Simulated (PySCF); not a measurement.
# Vibration and rotation of PAt

UHF-CCSD(T) constants of PAt, ³Σ⁻ (triplet), unpaired electrons π ↑↑ (PySCF, scalar-relativistic core potentials, basis sets P cc-pV(D+d)Z, At cc-pVDZ-PP with ECP60; masses 30.9738 and 209.9871 u):

* ωe: 311.8 cm⁻¹
* ωexe: 1.09 cm⁻¹
* Be: 0.096451 cm⁻¹
* αe: 0.000447 cm⁻¹
* D (centrifugal): 3.69e-08 cm⁻¹
* De to P + At: 1.56 eV

Task: Give the vibrational terms G(v) and spacings up to v = 6.

Result: G(v) = ωe(v+½) − ωexe(v+½)².

| v | G(v) (cm⁻¹) | G(v) − G(v−1) | Bv (cm⁻¹) |
| --- | --- | --- | --- |
| 0 | 155.6 |  | 0.09623 |
| 1 | 465.2 | 309.6 | 0.09578 |
| 2 | 772.7 | 307.4 | 0.09533 |
| 3 | 1077.9 | 305.3 | 0.09489 |
| 4 | 1381.0 | 303.1 | 0.09444 |
| 5 | 1681.9 | 300.9 | 0.09399 |
| 6 | 1980.6 | 298.7 | 0.09355 |

Task: How well does the Morse estimate ωe²/(4ωexe) reproduce De, and what is D0?

Result: It gives 2.76 eV, 177 % of the computed De. D0 = De − G(0) = 1.56 − 0.02 = 1.54 eV.

Correlated steps freeze 9 core orbitals. Correlated levels converge slowly with the basis: in double zeta they bind strong bonds too weakly, by up to about 1 eV, and carry superposition errors of some tenths. These are scalar-relativistic numbers at best; spin–orbit coupling would shift them, the dissociation energy most. The state was picked by a PBE0 search and need not be the measured ground state.
